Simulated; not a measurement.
The numbers below are computed, except where a source is named.
The cadmium ion Cd5+, configuration [Kr] 4d6 5s1 (not the ground configuration). Level of theory: scalar-relativistic Kohn-Sham, r2SCAN, spin-polarised, spherical densities, finite nucleus; open shells are filled with parallel spins first (spin-orbit coupling, left out, can overturn this in heavy ions); meta-GGA in the generalised Kohn-Sham scheme; Fermi nuclear charge, rms radius 4.6087 fm (a radial shooting solver on a logarithmic mesh with Libxc functionals).

Unscreened Slater integrals over Kohn-Sham orbitals (eV). They are taken over the spin-up orbitals.

integral     value
F0(5s,5s)   12.453
F0(5s,4d)   14.877
G2(5s,4d)   2.1985
F0(5s,4p)   15.277
G1(5s,4p)   1.2945
F0(5s,4s)   15.433
G0(5s,4s)  0.89069
F0(4d,4d)   22.519
F2(4d,4d)   11.523
F4(4d,4d)   7.6656
F0(4d,4p)   24.205
F2(4d,4p)   12.363
G1(4d,4p)   15.693
G3(4d,4p)   9.7320
F0(4d,4s)   24.892
G2(4d,4s)   11.881
F0(4p,4p)   26.362
F2(4p,4p)   13.934
F0(4p,4s)   27.268
G1(4p,4s)   18.628
F0(4s,4s)   28.293

Derived for the open shells (J is the average intra-shell exchange parameter used in DFT+U). 4d: Racah B = F2/49 - 5 F4/441 = 0.1483 eV, C = 35 F4/441 = 0.6084 eV, C/B = 4.10, F4/F2 = 0.665, J = (F2 + F4)/14 = 1.371 eV.

Cost: the calculation behind this took 0.26 s of wall time on one thread (processor not recorded).
